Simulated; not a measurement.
Reactions of C2H10N2Si, SMILES `CN[SiH](C)N`.

Program: an electronic-structure code. Geometries: PBE0-D4/def2-TZVP. ΔE: electronic, gas phase. CBS: MP2 limit from def2 TZ/QZ plus the TZ coupled-cluster correction, frozen cores. DFT in def2-TZVPP. def2 core potentials past Kr. For Ge, Hf, V outer-core shells are correlated without core-valence functions, which leaves a few kJ/mol of doubt a bond. Scalar relativity is left out up to krypton. Each species was taken in one conformer, which may not be the lowest.

| reaction | ωB97M-V (kJ/mol) |
| --- | --- |
| `CN[SiH](C)N` + `[CH3][V](=[O])([OH])[F]` → `CN[SiH](N)O` + `[CH3][V]([CH3])(=[O])[F]` | 13 |
| `CN[SiH](C)N` + `[SiH3][SiH2]CS` → `C[SiH](N)CS` + `CN[SiH2][SiH3]` | 15 |
| `CN[SiH](C)N` + `O[Si](Cl)(Cl)Cl` → `CO[Si](Cl)(Cl)Cl` + `C[SiH](N)N` | 9 |
| `CN[SiH](C)N` + `B[SiH2]CS` → `B[SiH2][SiH](C)N` + `CNCS` | 122 |
| `CN[SiH](C)N` + `C=C[Si](O)(O)F` → `CN[SiH](C)F` + `C=C[Si](N)(O)O` | -4 |
| `CN[SiH](C)N` + `[NH2][Hf]([OH])([OH])[OH]` → `C[O][Hf]([NH2])([OH])[OH]` + `CN[SiH2]N` | 99 |
| `CN[SiH](C)N` + `[F][Ge]([F])([F])[SiH3]` → `CN[SiH](N)F` + `[CH3][Ge]([F])([F])[SiH3]` | -88 |
| `CN[SiH](C)N` + `N[SiH](F)[SiH2][SiH3]` → `C[Si@H](N)[Si@@H](N)F` + `CN[SiH2][SiH3]` | 41 |
| `CN[SiH](C)N` + `CO[Si](N)(F)Cl` → `C[SiH](N)N` + `CN[Si](F)(Cl)OC` | 2 |
| `CN[SiH](C)N` + `CNCF` → `CNC(C)F` + `C[SiH](N)N` | -60 |

Task: Give the CCSD(T)/CBS values in the same order. (Best estimate.)

Result: the program gave: 12, 16, 10, 119, -3, 99, -94, 41, 1, -61 kJ/mol.

Largest T1 diagnostic: 0.031, for `[CH3][V](=[O])([OH])[F]`, so its coupled-cluster energy is less sure.

Wall-clock times of runs on species here (6 to 15 atoms): PBE0-D4/def2-TZVPP single point (28 runs), 1.6 to 7.5 s each on 2 to 4 threads, plus one NVIDIA H100 GPU for 4 of the runs; CCSD(T)/def2-TZVPP single point (28 runs), 4.6 s to 14 min each on 2 to 4 threads, plus one NVIDIA H100 GPU for 5 of the runs. They ran on various AMD EPYC, Arm Neoverse and Intel Xeon processors (where recorded). Some hosts and some GPUs were shared, and the program was a development build.
